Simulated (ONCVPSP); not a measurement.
# Logarithmic derivatives: Zn, ONCV

```json
{
 "Element": "zinc (Zn)",
 "Generator": "ONCVPSP 4.0.1",
 "Type": "optimised norm-conserving Vanderbilt (ONCV)",
 "Functional": "PBE",
 "Relativity": "scalar-relativistic",
 "Frozen core": "[Ar]",
 "Valence charge": "12",
 "Reference configuration": "3d10 4s2",
 "Partial waves": "4s: rc 1.65 bohr, ncon 4, nbas 8, qcut 4.9 1/bohr, 2 projectors, debl 3.1 Ha; p scattering state at 0.45 Ha: rc 1.55 bohr, ncon 4, nbas 7, qcut 5.3 1/bohr, 2 projectors, debl 0.4 Ha; 3d: rc 1.00 bohr, ncon 5, nbas 9, qcut 15.5 1/bohr, 2 projectors, debl 1.7 Ha",
 "Local potential": "polynomial inside 0.70 bohr (lpopt 5, dvloc0 2 Ha)",
 "Core correction": "Teter function fitted to the true core (icmod 2), fcfact 0.6"
}
```

The phase is arctan(r·R′/R) of the radial function R(r), unwrapped; energies in Ha, scanned from -2 to 5 Ha. A pole is an energy at which the radial function vanishes at the test radius. The pseudo phase is shifted by a multiple of π to meet the all-electron one at the reference energy, and phase errors are pseudo minus all-electron; the curves can meet again beyond the range given. Levels narrower than the energy grid can be missing from the lists of poles.

| channel | radius (bohr) | reference energy (Ha) | poles, all-electron | poles, pseudo | unbroken range about the reference energy with phases within 0.05 rad | phase error 1 Ha above the reference energy (rad) |
| --- | --- | --- | --- | --- | --- | --- |
| s | 1.67 | -0.22 | 3.51 | 3.51 | the whole range | +0.000 |
| p | 1.57 | 0.45 | none | none | the whole range | +0.001 |
| d | 1.02 | -0.37 | 1.51 | 1.51 | the whole range | -0.000 |

Note: ghosts flagged at negative energy: s at -89.8 eV, p at -69.7 eV; GHOST(+) flagged for p at 25.0 eV, s at 408.8 eV. A true bound ghost makes a file unfit for plane-wave use.

Phases in the p channel:

```tsv
E (Ha)	all-electron	pseudo
-1.98	1.254	1.273
-1.80	1.223	1.234
-1.62	1.192	1.198
-1.44	1.158	1.162
-1.26	1.122	1.124
-1.08	1.081	1.082
-0.90	1.034	1.034
-0.72	0.978	0.979
-0.54	0.912	0.913
-0.36	0.832	0.832
-0.18	0.734	0.734
0.00	0.610	0.610
0.18	0.457	0.457
0.36	0.271	0.271
0.54	0.055	0.055
0.72	-0.175	-0.175
0.90	-0.397	-0.397
1.08	-0.594	-0.594
1.26	-0.757	-0.757
1.44	-0.889	-0.888
1.62	-0.994	-0.993
1.80	-1.079	-1.077
1.98	-1.148	-1.146
2.16	-1.204	-1.202
2.34	-1.252	-1.249
2.52	-1.292	-1.289
2.70	-1.326	-1.323
2.88	-1.356	-1.352
3.06	-1.383	-1.377
3.24	-1.406	-1.400
3.42	-1.427	-1.420
3.60	-1.446	-1.438
3.78	-1.463	-1.455
3.96	-1.479	-1.470
4.14	-1.494	-1.484
4.32	-1.508	-1.496
4.50	-1.521	-1.508
4.68	-1.533	-1.519
4.86	-1.545	-1.529
```

Cost: the ONCVPSP run behind this took 8.7 s on one thread (processor not recorded).
